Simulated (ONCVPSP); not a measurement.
## PBEsol ONCV dataset for calcium, scalar-relativistic all-electron reference.

ONCVPSP 4.0.1 was run on this input:

```
# ATOM AND REFERENCE CONFIGURATION
# atsym  z   nc   nv     iexc    psfile
  Ca 20.00    3    2  -116133      upf
#
#   n    l    f
    1    0    2.00
    2    0    2.00
    2    1    6.00
    3    0    2.00
    3    1    6.00
#
# PSEUDOPOTENTIAL AND OPTIMIZATION
# lmax
    2
#
#   l,   rc,      ep,       ncon, nbas, qcut
    0    1.55    0.00    4    8    7.80
    1    1.70    0.00    4    9    7.50
    2    1.55    0.31    4    7    5.60
#
# LOCAL POTENTIAL
# lloc, lpopt,  rc(5),   dvloc0
    4    5    1.50    0.00
#
# VANDERBILT-KLEINMAN-BYLANDER PROJECTORs
# l, nproj, debl
    0    2    3.30
    1    3    3.50
    2    2    1.50
#
# MODEL CORE CHARGE
# icmod, fcfact, rcfact
    0    0.00    0.00
#
# LOG DERIVATIVE ANALYSIS
# epsh1, epsh2, depsh
   -4.00    5.00    0.02
#
# OUTPUT GRID
# rlmax, drl
    6.00    0.01
#
# TEST CONFIGURATIONS
# ncnf
    4
# nvcnf
#   n    l    f
    3
    3    0    2.00
    3    1    6.00
    4    0    2.00
#
    3
    3    0    2.00
    3    1    6.00
    4    0    1.00
#
    3
    3    0    2.00
    3    1    6.00
    4    0    1.50
#
    3
    3    0    2.00
    3    1    6.00
    4    1    1.00
#
```

Command:

```bash
oncvpsp.x < Ca.dat > Ca.out
```

The program printed (shortened: citation, most of the input echo, consistency checks and plot data are left out):

```
ONCVPSP  (Optimized Norm-Conservinng Vanderbilt PSeudopotential)
scalar-relativistic version 4.0.1

#   n    l    f        energy (Ha)
    1    0    2.00    -1.4551153E+02
    2    0    2.00    -1.5772390E+01
    2    1    6.00    -1.2858726E+01
    3    0    2.00    -2.2818454E+00
    3    1    6.00    -1.5797322E+00

Reference configufation results
  iterations    21
  all-electron total energy (Ha)   -6.78807292D+02

Begin loop to  construct optimized pseudo wave functions
and semi-local pseudopoentials for all angular momenta

   Wellstate for l =  0  n =  5
     eigenvalue =   1.0182
     asymptotic potential =   1.5182
     half-point radius =  3.0618

Calculating optimized projector #   1

 for l=   0

    Fraction of norm inside rc  0.834388
    Optimizing pswf for qcut=   7.79 a_B^-1,  ecut=  30.37 Ha
    Residual kinetic energy error=  2.60D-06 Ha

    Energy error per electron        Cutoff
         Ha          eV             Ha
         0.01000     0.27211       15.60
         0.00100     0.02721       21.08
         0.00010     0.00272       24.98
         0.00001     0.00027       28.51

Calculating optimized projector #   2

 for l=   0

    Fraction of norm inside rc  0.055575
    Optimizing pswf for qcut=   7.79 a_B^-1,  ecut=  30.37 Ha
    Residual kinetic energy error=  5.40D-06 Ha

    Energy error per electron        Cutoff
         Ha          eV             Ha
         0.01000     0.27211       13.86
         0.00100     0.02721       20.57
         0.00010     0.00272       25.28
         0.00001     0.00027       29.69

   Wellstate for l =  1  n =  6
     eigenvalue =   1.9203
     asymptotic potential =   2.4203
     half-point radius =  4.0354

   Wellstate for l =  1  n =  7
     eigenvalue =   5.4203
     asymptotic potential =   5.9203
     half-point radius =  3.3243

Calculating optimized projector #   1

 for l=   1

    Fraction of norm inside rc  0.827390
    Optimizing pswf for qcut=   7.50 a_B^-1,  ecut=  28.12 Ha
    Residual kinetic energy error=  1.79D-08 Ha

    Energy error per electron        Cutoff
         Ha          eV             Ha
         0.01000     0.27211       11.10
         0.00100     0.02721       15.06
         0.00010     0.00272       18.39
         0.00001     0.00027       21.44

Calculating optimized projector #   2

 for l=   1

    Fraction of norm inside rc  0.065497
    Optimizing pswf for qcut=   7.50 a_B^-1,  ecut=  28.12 Ha
    Residual kinetic energy error=  6.03D-07 Ha

    Energy error per electron        Cutoff
         Ha          eV             Ha
         0.01000     0.27211       10.48
         0.00100     0.02721       14.32
         0.00010     0.00272       17.49
         0.00001     0.00027       20.01

Calculating optimized projector #   3

 for l=   1

    Fraction of norm inside rc  0.066357
    Optimizing pswf for qcut=   7.50 a_B^-1,  ecut=  28.12 Ha
    Residual kinetic energy error=  1.57D-05 Ha

    Energy error per electron        Cutoff
         Ha          eV             Ha
         0.01000     0.27211       12.91
         0.00100     0.02721       16.51
         0.00010     0.00272       20.87
         0.00001     0.00027       30.85

WARNING wellstate: moderately localized bound state found for n= 3 l=  2
WARNING scattering state with energy  0.05000000
WARNING will be used for the first projector

   Wellstate for l =  2  n =  4
     eigenvalue =   0.0500
     asymptotic potential =   0.5500
     half-point radius =  4.2989

   Wellstate for l =  2  n =  5
     eigenvalue =   1.5500
     asymptotic potential =   2.0500
     half-point radius =  3.4072

Calculating optimized projector #   1

 for l=   2

    Fraction of norm inside rc  0.148180
    Optimizing pswf for qcut=   5.61 a_B^-1,  ecut=  15.73 Ha
    Residual kinetic energy error=  2.39D-02 Ha

    Energy error per electron        Cutoff
         Ha          eV             Ha
         0.01000     0.27211       19.95
         0.00100     0.02721       64.53
         0.00010     0.00272       75.94
         0.00001     0.00027      102.33

Calculating optimized projector #   2

 for l=   2

    Fraction of norm inside rc  0.087384
    Optimizing pswf for qcut=   5.61 a_B^-1,  ecut=  15.73 Ha
    Residual kinetic energy error=  6.03D-02 Ha

    Energy error per electron        Cutoff
         Ha          eV             Ha
         0.01000     0.27211       20.75
         0.00100     0.02721       38.96
         0.00010     0.00272       68.21
         0.00001     0.00027      102.20

Construct Vanderbilt / Kleinmman-Bylander projectors

B matrix Hermiticity error, ll=   0
   1   2   -2.2611E-04

  Orthonormal projector coefficients  8.8513E+00  8.8971E-01

B matrix Hermiticity error, ll=   1
   1   2    1.8228E-04
   1   3   -2.3996E-04
   2   3    1.1549E-04

  Orthonormal projector coefficients  2.3106E+00  3.9760E-01 -3.5879E-02

B matrix Hermiticity error, ll=   2
   1   2    4.8572E-05

  Orthonormal projector coefficients -9.4128E+00 -3.6968E+00

Pseudoatom total energy  -36.067315

Diagnostic tests using Vanderbilt-Kleinman-Bylander pseudopotentials
  1 or more projectors used as specified by nproj input data

   l    rcore       rmatch      e in        delta e   norm test  slope test

   0   1.5531537   1.6003108  -2.2818454  -0.0000025   1.0000680   1.0000762
   0   1.5531537   1.6003108   1.0181546   0.0000468   1.0002607   1.0002607

   1   1.7091577   1.7610514  -1.5797322  -0.0000035   1.0000882   1.0000996
   1   1.7091577   1.7610514   1.9202678   0.0000621   1.0001885   1.0001885
   1   1.7091577   1.7610514   5.4202678   0.0000551   1.0003833   1.0003833

   2   1.5531537   1.6003108   0.0500000   0.0000005   1.0001074   1.0001074
   2   1.5531537   1.6003108   1.5500000   0.0000171   1.0001717   1.0001717

 Testing for bound ghosts
   n   l    E NL Schr. Eq   E Basis Diag.   E Cutoff

   1   0       -2.281848       -2.281827    109.00

   2   1       -1.579736       -1.579690    171.34

   3   2       -0.583580       -0.574126    108.50

 Testing for highly-localized positive-energy ghosts
       l    <radius>/rc     E Basis Diag.   E Cutoff

Test configuration 0

   n   l     f        eae           eps        diff
   1   0  2.0000 -145.51153060
   2   0  2.0000  -15.77238978
   2   1  6.0000  -12.85872616
   3   0  2.0000   -2.28184540   -2.28184790   -2.51D-06
   3   1  6.0000   -1.57973219   -1.57973572   -3.52D-06

    Total energies and differences
      AE_ref= -6.78807292D+02  AE_tst= -6.78807292D+02  dif=  0.00D+00
      PS_ref= -3.60673152D+01  PS_tst= -3.60673152D+01  dif=  7.11D-15
      PSP excitation error= -7.11D-15

Test configuration 1

   n   l     f        eae           eps        diff
   1   0  2.0000 -144.94121117
   2   0  2.0000  -15.20549423
   2   1  6.0000  -12.29157062
   3   0  2.0000   -1.72567256   -1.72562250    5.01D-05
   3   1  6.0000   -1.02712328   -1.02713081   -7.53D-06
   4   0  2.0000   -0.13835527   -0.13835343    1.84D-06

    Total energies and differences
      AE_ref= -6.78807292D+02  AE_tst= -6.79468298D+02  dif= -6.61D-01
      PS_ref= -3.60673152D+01  PS_tst= -3.67283371D+01  dif= -6.61D-01
      PSP excitation error=  1.63D-05

Test configuration 2

   n   l     f        eae           eps        diff
   1   0  2.0000 -145.20011175
   2   0  2.0000  -15.46319522
   2   1  6.0000  -12.54936645
   3   0  2.0000   -1.97976887   -1.97973574    3.31D-05
   3   1  6.0000   -1.28010945   -1.28011331   -3.86D-06
   4   0  1.0000   -0.32864305   -0.32863906    3.98D-06

    Total energies and differences
      AE_ref= -6.78807292D+02  AE_tst= -6.79236581D+02  dif= -4.29D-01
      PS_ref= -3.60673152D+01  PS_tst= -3.64966141D+01  dif= -4.29D-01
      PSP excitation error=  1.06D-05

Test configuration 3

   n   l     f        eae           eps        diff
   1   0  2.0000 -145.06339093
   2   0  2.0000  -15.32721103
   2   1  6.0000  -12.41332384
   3   0  2.0000   -1.84599409   -1.84595036    4.37D-05
   3   1  6.0000   -1.14701056   -1.14701636   -5.79D-06
   4   0  1.5000   -0.23083548   -0.23083239    3.09D-06

    Total energies and differences
      AE_ref= -6.78807292D+02  AE_tst= -6.79376293D+02  dif= -5.69D-01
      PS_ref= -3.60673152D+01  PS_tst= -3.66363297D+01  dif= -5.69D-01
      PSP excitation error=  1.40D-05

Test configuration 4

   n   l     f        eae           eps        diff
   1   0  2.0000 -145.24739283
   2   0  2.0000  -15.51072882
   2   1  6.0000  -12.59675904
   3   0  2.0000   -2.02633212   -2.02632385    8.27D-06
   3   1  6.0000   -1.32565828   -1.32569350   -3.52D-05
   4   1  1.0000   -0.23876796   -0.23877172   -3.76D-06

    Total energies and differences
      AE_ref= -6.78807292D+02  AE_tst= -6.79125495D+02  dif= -3.18D-01
      PS_ref= -3.60673152D+01  PS_tst= -3.63855360D+01  dif= -3.18D-01
      PSP excitation error=  1.78D-05
```

The run took about 4.4 s on one core of a shared server CPU.
